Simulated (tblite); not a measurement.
Run record: tight-binding relaxation, `C=CC[Si@H](F)[GeH2][CH3]`.

Computed with GFN2-xTB geometry optimisation, gas phase (tblite 0.8.0). Start geometry: from a force field or distance geometry. A driver script takes a list of jobs; this job's settings line and coordinates (Å) are shown.

Command:
```bash
OMP_NUM_THREADS=1 python probes_run.py task.json out
```

Input:
```
{"job": {"kind": "relax", "xc": "GFN2-xTB", "basis": "xTB"}, "charge": 0, "multiplicity": 1}
C     -1.875500     1.515900    -0.450200
C     -1.163900     1.065400     0.566000
C     -1.246700    -0.366500     1.044900
Si    -0.475900    -1.530800    -0.201900
F     -0.613000    -3.119900     0.386500
Ge     1.756800    -1.019200    -0.476700
C      1.926000     0.732800    -1.312800
H     -1.794100     2.562000    -0.748100
H     -2.556800     0.861900    -0.989000
H     -0.509100     1.743900     1.112500
H     -0.720500    -0.471300     2.004800
H     -2.323000    -0.644800     1.201700
H     -1.170800    -1.427300    -1.476700
H      2.423700    -2.083900    -1.390900
H      2.466000    -0.996400     0.906700
H      1.339900     0.744700    -2.240600
H      1.536400     1.510800    -0.618500
H      2.991700     0.929100    -1.529100
```

Q: What does the run print?

A: 
```
step      E/eV     max force
  0    -614.22930    1.664
  1    -614.34997    0.954
  2    -614.39534    0.745
  3    -614.41478    0.598
  4    -614.44052    0.395
  5    -614.45201    0.245
  6    -614.46139    0.289
  7    -614.47537    0.328
  8    -614.48505    0.249
  9    -614.49018    0.138
... (129 lines left out)
139    -614.56078    0.029
140    -614.56088    0.025
141    -614.56096    0.023
142    -614.56104    0.029
143    -614.56111    0.025
144    -614.56116    0.016
145    -614.56119    0.016
146    -614.56121    0.014
147    -614.56122    0.012
148    -614.56124    0.010
```

«max force» is the largest atomic force in eV/Å.

Q: From which step on does the largest force stay under 0.1 eV/Å, and how much energy is left to gain from there?

A: From step 36 (0.080 eV/Å), 39.3 meV above the end.

In short: energy lowered by 7.7 kcal/mol over 148 steps; largest atomic force 0.010 eV/Å at the end.

Q: Where do the atoms end?

A: 0.641 Å rms from the input after alignment:
```
atom  x, y, z in Å
C1    -2.1006    1.8036    0.1139
C2    -1.2480    0.9581    0.6633
C3    -1.4966   -0.4948    0.8620
Si4   -0.4071   -1.5334   -0.3101
F5    -0.4843   -3.0559    0.2342
Ge6    1.8202   -0.8285   -0.3072
C7     2.1698    0.5080   -1.7115
H8    -1.8676    2.8455   -0.0237
H9    -3.0773    1.4868   -0.2139
H10   -0.2716    1.3058    0.9863
H11   -1.2529   -0.7680    1.8916
H12   -2.5499   -0.7230    0.6995
H13   -1.0070   -1.6326   -1.6381
H14    2.8057   -1.9558   -0.4929
H15    2.2597   -0.2230    1.0067
H16    1.8870    0.1195   -2.6871
H17    1.5913    1.4113   -1.5341
H18    3.2204    0.7827   -1.7508
```

Q: Estimate the wall time. Hardware: one thread of an Arm Neoverse V1, on a shared host.

A: About 1.2 s.
Labels such as C1 count atoms from 1, the log's own numbers from 0.
